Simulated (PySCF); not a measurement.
Several orderings of computed values.

Each SMILES stands for a single optimised conformer of the isolated species, non-relativistic unless stated. Electronic properties by PySCF.

The conformers computed, where there is a choice (atom-mapped SMILES and torsion angles):
- `[CH3:1][CH2:2][SiH2:3][Si@H:4]([Cl:5])[N:6]([SiH3:7])[SiH3:8]`: C1–C2–Si3–Si4 56°, C2–Si3–Si4–Cl5 147°, Si3–Si4–N6–Si7 67°
- `[CH3:1][O:2][C:3](=[O:4])[Si:5]1([OH:6])[S:7][CH:8]=[CH:9][S:10]1`: C1–O2–C3–O4 0°, O2–C3–Si5–O6 180°, H–O6–Si5–C3 0°
- `[F:1][CH:2]([SiH2:3][CH2:4][Cl:5])[SiH2:6][CH2:7][Cl:8]`: F1–C2–Si3–C4 -76°, C2–Si3–C4–Cl5 -71°, F1–C2–Si6–C7 -65°, C2–Si6–C7–Cl8 -178°
- `[CH3:1][CH2:2][S:3][SiH2:4][PH:5][SiH3:6]`: C1–C2–S3–Si4 -77°, C2–S3–Si4–P5 -174°, S3–Si4–P5–Si6 -46°
- `[CH3:1][CH2:2][SiH2:3][S:4][SiH2:5][PH2:6]`: C1–C2–Si3–S4 -63°, C2–Si3–S4–Si5 177°, Si3–S4–Si5–P6 -57°, H–P6–Si5–S4 -164°, H–P6–Si5–S4 -71°
- `[CH3:1][C@@H:2]([SiH3:3])[S:4][SiH2:5][PH2:6]`: C1–C2–S4–Si5 72°, C2–S4–Si5–P6 27°, H–P6–Si5–S4 164°, H–P6–Si5–S4 71°
- `[CH3:1][S:2][Si@:3]([CH3:4])([SiH3:5])[PH2:6]`: C1–S2–Si3–C4 -154°, H–P6–Si3–S2 -174°, H–P6–Si3–S2 94°
- `[CH2:1][CH2:2][O:3][CH:4]([CH3:5])[CH3:6]`: C1–C2–O3–C4 -64°, C2–O3–C4–C5 155°
- `[H]/[N:9]=[CH:8]\[C:7]1[C:3]([C:2]#[N:1])=[CH:4][O:5][CH2:6]1`: C6–C7–C8–N9 0°
- `[CH3:1][C@@H:2]([CH:3]=[O:4])[O:5][SiH2:6][P:7]([SiH3:8])[SiH3:9]`: C1–C2–C3–O4 116°, C1–C2–O5–Si6 -109°, C2–O5–Si6–P7 175°, O5–Si6–P7–Si8 -65°

The conformers of `CCCC[Si@@H](P)SC`, `[SiH3]N[Si@@H]1C[SiH2][SiH2][SiH2]1` and `NCCN[Si@H](N)F` aren't listed.

(1) Rank by HOMO energy, highest first (PBE0/pcSseg-1 at GFN2-xTB geometries).
A. `FC([SiH2]CCl)[SiH2]CCl`
B. `COC(=O)[Si]1(O)SC=CS1`
C. `CCCC[Si@@H](P)SC`
D. `[SiH3]N[Si@@H]1C[SiH2][SiH2][SiH2]1`
E. `CC[SiH2][Si@H](Cl)N([SiH3])[SiH3]`

(2) Give the two extremes of that set in hartree.

(3) Rank by lowest singlet excitation, lowest first (TDDFT CAM-B3LYP/def2-SVPD at GFN2-xTB geometries).
A. `CC[SiH2]S[SiH2]P`
B. `CS[Si@](C)([SiH3])P`
C. `C[C@@H]([SiH3])S[SiH2]P`
D. `CCS[SiH2]P[SiH3]`

(4) By how much do the two ends of that ranking differ?

(5) Rank by smallest rotational constant, highest first (GFN2-xTB).
A. `CC[SiH2][Si@H](Cl)N([SiH3])[SiH3]`
B. `FC([SiH2]CCl)[SiH2]CCl`
C. `[CH2]COC(C)C` [radical]
D. `C[C@@H]([SiH3])S[SiH2]P`
E. `[H]/N=C\[C]1COC=C1C#N` [radical]

(6) Give the two extremes of that set in cm⁻¹.

(7) Rank by static isotropic polarisability, lowest first (CAM-B3LYP/def2-SVPD at GFN2-xTB geometries).
A. `CS[Si@](C)([SiH3])P`
B. `CCS[SiH2]P[SiH3]`
C. `NCCN[Si@H](N)F`
D. `[SiH2](CC)S[SiH2]P`

(8) By how much do the two ends of that ranking differ?

(9) Rank by lowest triplet excitation (Tamm–Dancoff), lowest first (TDA CAM-B3LYP/def2-SVPD at GFN2-xTB geometries).
A. `CC[SiH2]S[SiH2]P`
B. `NCCN[Si@H](N)F`
C. `S(CC)[SiH2]P[SiH3]`
D. `C[C@@H]([SiH3])S[SiH2]P`
E. `C[Si@@](P)(SC)[SiH3]`

(10) Rank by HOMO–LUMO gap, highest first (PBE0/pcSseg-1 at GFN2-xTB geometries).
A. `FC([SiH2]CCl)[SiH2]CCl`
B. `[SiH3]N[Si@@H]1C[SiH2][SiH2][SiH2]1`
C. `COC(=O)[Si]1(O)SC=CS1`
D. `CCCC[Si@@H](P)SC`
E. `C[C@@H](C=O)O[SiH2]P([SiH3])[SiH3]`

Answers

(1) B (-6.35 eV), C (-6.71 eV), D (-7.22 eV), E (-7.52 eV), A (-7.82 eV).

(2) `FC([SiH2]CCl)[SiH2]CCl`: -0.287 Eh; `COC(=O)[Si]1(O)SC=CS1`: -0.233 Eh.

(3) B (5.06 eV), C (5.39 eV), D (5.60 eV), A (5.98 eV).

(4) By 0.92 eV, between `CC[SiH2]S[SiH2]P` and `CS[Si@](C)([SiH3])P`.

(5) C (1.984 GHz), E (0.924 GHz), D (0.718 GHz), A (0.512 GHz), B (0.379 GHz).

(6) `FC([SiH2]CCl)[SiH2]CCl`: 0.0126 cm⁻¹; `[CH2]COC(C)C` [doublet state]: 0.0662 cm⁻¹.

(7) C (73.7 au), D (125.9 au), B (129.1 au), A (131.1 au).

(8) By 57.4 au, between `CS[Si@](C)([SiH3])P` and `NCCN[Si@H](N)F`.

(9) E (4.71 eV), D (5.00 eV), C (5.26 eV), A (5.61 eV), B (5.81 eV).

(10) A (7.89 eV), D (6.89 eV), B (6.36 eV), E (5.27 eV), C (5.14 eV).

Time and hardware: 13 timed runs behind this (inputs of 14 to 23 atoms) took 45 s to 2.3 min of wall time each (median 86 s), on one thread of various Arm Neoverse processors. Among them: PBE0/pcSseg-1 NMR shielding (6 runs, 16 to 23 atoms), 45 s to 2.3 min each; TDDFT CAM-B3LYP/def2-SVPD (5 runs, 17 atoms), 78 s to 1.7 min each. The times give a sense of scale, and aren't a controlled comparison. The hosts were shared with other jobs, which can slow a run.
